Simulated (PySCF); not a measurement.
Identify the unknown among the candidates.

All candidates are C8H5NO.

| technique | computed result |
| --- | --- |
| NMR, other nuclei | isotropic shieldings of nuclei other than C and H, by class: -98 (1 N), -319 (1 O) ppm [GIAO PBE0/pcSseg-1] |
| Dipole | 3.54 D [PBE0/pcSseg-1] |
| 1H NMR | chemical shifts (computed TMS as zero) by class: 9.14 (1 H), 8.51 (1 H), 8.15 (1 H), 7.62 (1 H), 3.24 (1 H) ppm [GIAO PBE0/pcSseg-1] |
| Rotational structure | rotational constants A, B, C: 2.951, 1.035, 0.766 GHz [GFN2-xTB] |
| 13C NMR | chemical shifts (computed TMS as zero) by class: 182.9 (1 C), 159.2 (1 C), 154.9 (1 C), 142.6 (1 C), 132.8 (1 C), 128.9 (1 C), 96.0 (1 C), 85.5 (1 C) ppm [GIAO PBE0/pcSseg-1] |

Electronic properties: PySCF, gas phase, density fitting. Levels stand in brackets. Geometry: GFN2-xTB, one conformer, isolated molecule. NMR classes are plain means over equivalent atoms (diastereotopic ones count apart unless rotation or inversion swaps them), as if these changed places fast.

Problem. Which candidate is it?
A. `N#Cc1cccc(C=O)c1`
B. `N#Cc1ccccc(=O)c1`
C. `N#Cc1ccc(C=O)cc1`
D. `C#CC(=O)c1ccccn1`

Solution. D. It is `C#CC(=O)c1ccccn1`. Numbering: `[CH:1]#[C:2][C:3](=[O:4])[c:5]1[cH:6][cH:7][cH:8][cH:9][n:10]1`. Its formula, C8H5NO, gives 7 degrees of unsaturation: 1 ring and 6 π bonds in the structure found (Kekulé form). 8 carbons fall into 8 classes; from least to most shielded: ketone carbonyl carbon [C3] (182.9 ppm), substituted aromatic carbon [C5] (159.2 ppm), aromatic CH next to a ring nitrogen [C9] (154.9 ppm), aromatic CH carbon [C7] (142.6 ppm), aromatic CH carbon [C8] (132.8 ppm), aromatic CH carbon [C6] (128.9 ppm), terminal alkyne carbon [C1] (96.0 ppm), alkyne carbon [C2] (85.5 ppm). Hydrogen classes from least to most shielded: 1 H on an aromatic CH next to a ring nitrogen, C9 (9.14 ppm), 1 H on an aromatic CH carbon, C6 (8.51 ppm), 1 H on an aromatic CH carbon, C7 (8.15 ppm), 1 H on an aromatic CH carbon, C8 (7.62 ppm), 1 H on a terminal alkyne carbon, C1 (3.24 ppm). The other shieldings belong to: -98 ppm, pyridine-type nitrogen [N10]; -319 ppm, ketone oxygen [O4]. The optimised geometry has point group Cs and is an asymmetric top.

The others, at the same levels:
- `N#Cc1cccc(C=O)c1` fails: its computed 13C shifts are 194.6 (1 C), 145.0 (1 C), 142.2 (1 C), 141.1 (1 C), 140.1 (1 C), 134.9 (1 C), 123.5 (1 C), 119.1 (1 C) ppm, 1H shifts are 10.23 (1 H), 8.82 (1 H), 8.16 (1 H), 8.06 (1 H), 7.97 (1 H) ppm and rotational constant A is 2.312 GHz (against 2.951 GHz).
- `N#Cc1ccc(C=O)cc1` fails: it has 6 carbon classes against 8; its computed 13C shifts are 195.3 (1 C), 142.2 (1 C), 140.3 (2 C), 136.9 (2 C), 123.8 (1 C), 123.1 (1 C) ppm, 1H shifts are 10.25 (1 H), 8.31 (2 H), 8.17 (2 H) ppm and rotational constant A is 5.086 GHz (against 2.951 GHz).
- `N#Cc1ccccc(=O)c1` fails: its computed 13C shifts are 187.0 (1 C), 159.8 (1 C), 157.1 (1 C), 143.0 (1 C), 142.4 (1 C), 140.1 (1 C), 125.5 (1 C), 125.2 (1 C) ppm, 1H shifts are 7.60 (1 H), 7.33 (1 H), 7.24 (1 H), 7.16 (1 H), 7.16 (1 H) ppm and rotational constant A is 2.201 GHz (against 2.951 GHz).

Each candidate is one conformer, not necessarily the lowest. Dipoles, sizes and rotational constants follow the conformer. The torsions of the flexible species, by atom-mapped SMILES:
- `[CH:1]#[C:2][C:3](=[O:4])[c:5]1[cH:6][cH:7][cH:8][cH:9][n:10]1`: C2–C3–C5–C6 180°
- `[N:1]#[C:2][c:3]1[cH:4][cH:5][cH:6][c:7]([CH:8]=[O:9])[cH:10]1`: C6–C7–C8–O9 180°
- `[N:1]#[C:2][c:3]1[cH:4][cH:5][c:6]([CH:7]=[O:8])[cH:9][cH:10]1`: C5–C6–C7–O8 0°

Timing: 6 timed runs behind this (inputs of 15 atoms) took 32 to 81 s of wall time each (median 64 s), on one thread of various Arm Neoverse and Intel Xeon processors (where recorded). Some hosts were shared with other jobs.
